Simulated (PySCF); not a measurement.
# Gas-phase acidity (ΔG): calculation against experiment

These are calculated values, ωB97X-D3(BJ)/ma-def2-TZVP in PySCF (grid level 2) at geometries from PBE0-D3(BJ)/ma-def2-SVP. ωB97X-D3(BJ) is ωB97X-V with D3(BJ) in place of VV10. Zero-point and thermal terms (298.15 K, 1 bar) come from unscaled GFN2-xTB harmonic frequencies, with soft modes damped to free rotors in the entropy. These were taken at the GFN2-xTB minima.

| molecule | computed / kJ/mol | measured / kJ/mol | difference |
| --- | --- | --- | --- |
| `O=C(O)CCC(F)(F)F` (C4H5F3O2) | 1388 | 1379 | 9 |
| `Oc1cccc(F)c1` (C6H5FO) | 1415 | 1409 | 6 |
| resorcinol, `Oc1cccc(O)c1` (C6H6O2) | 1432 | 1418 | 14 |
| 2-fluorophenol, `Oc1ccccc1F` (C6H5FO) | 1416 | 1419 | -3 |
| 4-aminobenzonitrile, `N#Cc1ccc(N)cc1` (C7H6N2) | 1446 | 1429 | 17 |
| 2,4-difluoroaniline, `Nc1ccc(F)cc1F` (C6H5F2N) | 1499 | 1480 | 19 |
| 3-methylpyridine, `Cc1cccnc1` (C6H7N) | 1571 | 1552 | 19 |
| m-xylene, `Cc1cccc(C)c1` (C8H10) | 1592 | 1564 | 27 |
| allyltrimethylsilane, `C=CC[Si](C)(C)C` (C6H14Si) | 1559 | 1565 | -6 |
| p-xylene, `Cc1ccc(C)cc1` (C8H10) | 1598 | 1568 | 30 |

Measured values: NIST Chemistry WebBook, evaluated or the median of agreeing entries. Evaluated proton affinities, basicities and acidities carry uncertainties of about 8 kJ/mol, some more. Mean signed difference 13.3 kJ/mol, mean absolute 14.9 kJ/mol, over these rows.

m-xylene, p-xylene: the gap is larger than usual, and may come from another state, site, conformer or species, from the functional or basis, or from an outlying measurement.

What do calculation and experiment give for 1,2,3-trifluorobenzene, `Fc1cccc(F)c1F` (C6H3F3)?

Computed 1559 kJ/mol, measured 1537 kJ/mol.

Differences come from unrounded values, so a last digit can differ from that of the printed terms.

Run times: 11 timed runs behind this (inputs of 12 to 21 atoms) took 6.7 to 19 min of wall time each (median 11 min), on one thread of various AMD EPYC, Arm Neoverse and Intel Xeon processors. The hosts were shared with other jobs, which can slow a run.
